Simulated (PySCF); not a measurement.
A survey of $^{29}$Si NMR shifts

- PBE0/pcSseg-1 with gauge-including orbitals
- coordinates at the GFN2-xTB level
- run in PySCF 2.14.0 with density-fitted response routines
- one conformer, no relativistic terms, rapidly exchanging positions averaged, isolated molecule

Shieldings were converted by a linear fit to measured shifts: $^{29}$Si (scatter 8.9 ppm rms, 25.8 ppm with the 6 outliers that the fit left out vs TMS, solution or neat liquid). A few per cent of atoms miss by over 2 rms, more outside the fitted compound classes.

(1) Give the $^{29}$Si shifts of `N[Si@@H]1[SiH2][SiH2][SiH2][SiH2][Si@@H]1O`, `N[Si@H]1[SiH2][SiH2][Si@@H](O)[SiH2][SiH2]1`, `C1=C[C@H](c2ccco2)[SiH2]C1`, `C=C(C)C[SiH2]Cl`, `CN[SiH](N(C)C)N(C)C`, `[SiH3]Nc1ccnnc1`.

(2) Order these by $^{29}$Si shift, lowest first.
A. CN(C)c1pcpc([SiH3])p1
B. C1=CC[SiH](c2ccco2)C1
C. c1coc([Si@H]2CCCS2)c1

Answers

(1) 
```tsv
compound	environment	δ (ppm)
[NH2:1][Si@@H:2]1[SiH2:3][SiH2:4][SiH2:5][SiH2:6][Si@@H:7]1[OH:8]	Si7: silicon bonded to O, 2 Si, H, in a 6-membered ring	-11.8
[NH2:1][Si@@H:2]1[SiH2:3][SiH2:4][SiH2:5][SiH2:6][Si@@H:7]1[OH:8]	Si2: silicon bonded to N, 2 Si, H, in a 6-membered ring	-48.8
[NH2:1][Si@@H:2]1[SiH2:3][SiH2:4][SiH2:5][SiH2:6][Si@@H:7]1[OH:8]	Si3: silicon bonded to 2 Si, 2 H, in a 6-membered ring	-105.1
[NH2:1][Si@@H:2]1[SiH2:3][SiH2:4][SiH2:5][SiH2:6][Si@@H:7]1[OH:8]	Si5: silicon bonded to 2 Si, 2 H, in a 6-membered ring	-107.5
[NH2:1][Si@@H:2]1[SiH2:3][SiH2:4][SiH2:5][SiH2:6][Si@@H:7]1[OH:8]	Si6: silicon bonded to 2 Si, 2 H, in a 6-membered ring	-109.4
[NH2:1][Si@@H:2]1[SiH2:3][SiH2:4][SiH2:5][SiH2:6][Si@@H:7]1[OH:8]	Si4: silicon bonded to 2 Si, 2 H, in a 6-membered ring	-111.9
[NH2:1][Si@H:2]1[SiH2:3][SiH2:4][Si@@H:5]([OH:6])[SiH2:7][SiH2:8]1	Si5: silicon bonded to O, 2 Si, H, in a 6-membered ring	-12.2
[NH2:1][Si@H:2]1[SiH2:3][SiH2:4][Si@@H:5]([OH:6])[SiH2:7][SiH2:8]1	Si2: silicon bonded to N, 2 Si, H, in a 6-membered ring	-46.1
[NH2:1][Si@H:2]1[SiH2:3][SiH2:4][Si@@H:5]([OH:6])[SiH2:7][SiH2:8]1	Si3/8: silicon bonded to 2 Si, 2 H, in a 6-membered ring (×2)	-109.9
[NH2:1][Si@H:2]1[SiH2:3][SiH2:4][Si@@H:5]([OH:6])[SiH2:7][SiH2:8]1	Si4/7: silicon bonded to 2 Si, 2 H, in a 6-membered ring (×2)	-111.0
C1=C[C@H](c2ccco2)[SiH2]C1	silicon bonded to 2 C, 2 H, in a 5-membered ring	-27.1
C=C(C)C[SiH2]Cl	silicon bonded to C, Cl, 2 H	-17.4
CN[SiH](N(C)C)N(C)C	silicon bonded to 3 N, H	-30.9
[SiH3]Nc1ccnnc1	silicon bonded to N, 3 H	-57.7
```

(2) A (-58.0 ppm, silicon bonded to C, 3 H), B (-24.2 ppm, silicon bonded to 3 C, H, in a 5-membered ring), C (-10.7 ppm, silicon bonded to 2 C, S, H, in a 5-membered ring).

Time and hardware: 9 timed runs behind this (PBE0/pcSseg-1 NMR shielding; inputs of 15 to 26 atoms) took 34 s to 1.9 min of wall time each (median 64 s), on one thread of various Arm Neoverse and Intel Xeon processors (where recorded). Some hosts were shared with other jobs, which can slow a run.
